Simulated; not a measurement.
Program: an electronic-structure code. Geometries: PBE0-D4/def2-TZVP. ΔE: electronic, gas phase. CCSD(T)/CBS is the MP2 limit (def2-TZVPP, def2-QZVPP) plus CCSD(T) − MP2 in def2-TZVPP, frozen cores. This one scheme is used for every species. Functionals use def2-TZVPP. HSE06 is defined as in plane-wave codes. Each species was taken in one conformer, which may not be the lowest.

`C#C[SiH2][AlH2]` + NH₃ → `C#C[SiH2]N` + `[AlH3]`  (cleavage of the Si–Al bond)

`C#C[SiH2][AlH2]`:

Cartesian coordinates in Å:
```
C -0.292 -2.127 -1.171
C -0.065 -1.389 -0.242
Si 0.255 -0.140 1.060
Al -0.035 1.959 -0.183
H -0.489 -2.797 -1.977
H 1.623 -0.372 1.599
H -0.719 -0.361 2.164
H -1.473 2.620 -0.303
H 1.196 2.607 -0.947
```

NH₃:

Cartesian coordinates in Å:
```
N 0.014 -0.264 -0.097
H 0.808 -0.037 0.489
H -0.003 0.414 -0.850
H -0.819 -0.112 0.458
```

`C#C[SiH2]N`:

```xyz
9

C    -2.096    1.056    0.593
C    -1.080    0.655    0.080
Si    0.471    0.032   -0.681
N     1.388   -1.037    0.294
H    -2.995    1.413    1.044
H     1.309    1.216   -0.982
H     0.084   -0.688   -1.917
H     1.045   -1.968    0.468
H     1.874   -0.679    1.101
```

`[AlH3]`:

Cartesian coordinates in Å:
```
Al 0.000 0.000 0.000
H -0.537 1.488 -0.118
H -0.535 -0.946 1.155
H 1.072 -0.541 -1.036
```

```json
{"level": "r2SCANh-D4", "ΔE (kJ/mol)": "-40.9"}
{"level": "revPBE", "ΔE (kJ/mol)": "-23.6"}
{"level": "r2SCAN0", "ΔE (kJ/mol)": "-42.8"}
{"level": "HSE06", "ΔE (kJ/mol)": "-31.6"}
{"level": "HF/def2-SVP", "ΔE (kJ/mol)": "-59.1"}
{"level": "MP2/def2-SVP", "ΔE (kJ/mol)": "-51.0"}
{"level": "CCSD(T)/def2-TZVPP", "ΔE (kJ/mol)": "-44.6"}
{"level": "CCSD/CBS(def2)", "ΔE (kJ/mol)": "-47.1"}
```

Problem. What does CCSD(T)/CBS give? (Best estimate.)

Solution. The calculation gave: -44.5 kJ/mol. The listed levels differ from it by 3.6, 20.9, 1.7, 12.9, -14.6, -6.5, -0.1, -2.6 kJ/mol.

Largest T1 diagnostic among the species: 0.013.

Leaving LDA and LC-ωPBE aside and taking each functional with its dispersion term where it has one, the values, not all of them listed here, spread over 27.8 kJ/mol, from CAM-B3LYP-D4 to PBE-D4. LDA lies −6.2 kJ/mol from PBE without D4. From PBE to PBE0 (25 % exact exchange), in def2-TZVPP and without D4, ΔE moves by −6.4 kJ/mol. In def2-TZVPP, CCSD(T) changes the Hartree–Fock value by +19.4 kJ/mol (the triples alone add +2.6 kJ/mol) and MP2 changes it by +11.4 kJ/mol.

CCSD(T)/CBS has its own doubt, a few kJ/mol and more with outer-core shells, so smaller differences from it don't rank the levels.

Wall times of runs on species here (4 to 9 atoms): CCSD(T)/def2-SVP single point (4 runs), 0.15 to 4.3 s each; PBE-D4/def2-TZVPP single point (4 runs), 0.4 to 5.5 s each; LC-wPBE/def2-TZVPP single point (3 runs), 0.75 to 6 s each; CCSD(T)/def2-QZVPP single point (2 runs), 4.9 to 10 s each; CCSD(T)/def2-TZVPP single point (4 runs), 0.85 s to 1.8 min each; PBE0-D4/def2-TZVP vibrational analysis (4 runs), 6 s to 4.1 min each. They ran on 2 threads of various AMD EPYC, Arm Neoverse and Intel Xeon processors (where recorded). Some hosts were shared, so the times are rough. The program was a development build.
